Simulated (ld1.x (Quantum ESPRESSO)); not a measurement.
## What one change does to a pseudopotential (U (Z = 92), TM semilocal)

ld1.x (Quantum ESPRESSO) 7.5 input, shortened:

```
&input
   title='U', zed=92., rel=1, dft='PBE', iswitch=3,
   config='[Rn] 5f3 6d1 7s1 7p0'
 /
 &inputp
   pseudotype=1, tm=.true., lloc=2,
   nlcc=.false.
 /
4
7S  1  0   1.00   0.00  3.10  3.10  0.0
6P  2  1   6.00   0.00  2.65  2.65  0.0
5F  4  3   3.00   0.00  1.95  1.95  0.0
6D  3  2   1.00   0.00  2.85  2.85  0.0
 &test
   configts(1)='5f3 6p6 6d1 7s1 7p0'
 /
```

Change: core correction a·sin(br)/r model core inside 2.38 bohr.

Cutoffs: the cutoffs (Ry, on a coarse ladder) from which the occupation-weighted sum of valence levels, in a spherical-Bessel basis at the reference potential, stays within 10 and 1 mRy of its value at 400 Ry; they do not see the model core or the augmentation charge, which bear on the density cutoff. Errors are all-electron minus pseudo energies relative to the spin-unpolarised reference configuration.

**Question.** What does the change do?

**Answer.** The potential gets neither clearly harder nor softer (80 Ry and 90 Ry → 80 Ry and 90 Ry); of the 6 tests that both files solve, the error grows in 1 and shrinks in 5 by more than 15 % and 0.3 meV (median size 5.1 → 3.7 meV); neither file shows a bound ghost at the reference potential, the only one tested. A semilocal file is local in each channel, so a ghost entry of none says nothing of the separable form that plane-wave codes build from it. A model core, the more so a compact one, raises the density cutoff, which this test does not measure.

```tsv
quantity	base	changed
cutoff, loose	80 Ry	80 Ry
cutoff, tight	90 Ry	90 Ry
bound ghosts	none	none
tests counted (converged, no solver errors)	6 of 7	6 of 7
error for 5f3 6p6 6d1 7s2 7p0, meV [ΔE -6.71 eV]	+5.0	+2.6
error for 5f3 6p6 6d1 7s0 7p0, meV [ΔE 12.05 eV]	-4.1	-12
error for 5f3 6p6 6d0 7s0 7p0, meV [ΔE 30.19 eV]	+26	-15
error for 5f3 6p6 6d1.5 7s1.5 7p0, meV [ΔE -5.74 eV]	+6.8	+4.7
error for 5f3 6p6 6d1 7s1.5 7p0, meV [ΔE -3.99 eV]	+2.7	+1.9
error for 5f3 6p6 6d2 7s1 7p0, meV [ΔE -4.73 eV]	+5.2	+2.6
s: phases at 3.35 bohr within 0.05 rad from the reference energy up to (Ry; the scan ends near 5)	0.8	0.8
p: phases at 3.35 bohr within 0.05 rad from the reference energy up to (Ry; the scan ends near 5)	-0.5	-0.5
d: phases at 3.35 bohr within 0.05 rad from the reference energy up to (Ry; the scan ends near 5)	1.5	1.5
f: phases at 3.35 bohr within 0.05 rad from the reference energy up to (Ry; the scan ends near 5)	0.7	0.7
```

Base: Tests not counted: 5f3 6p6 6d1 7s1 7p1 (pseudo-atom not self-consistent, printed error -750 eV). ld1.x printed “convergence not achieved” for 2 of the counted tests; their residual had stalled under 1e-8, short of the target of 1e-14. Changed file: Tests not counted: 5f3 6p6 6d1 7s1 7p1 (solver errors, printed error -13.0 eV).

The phases are scanned on a grid, which can step over a narrow ghost, so a range of agreement may be shorter than given.

Of two timed runs behind this, the shorter took 2.1 s of wall time and the longer 6.8 s, on one thread (processor not recorded).
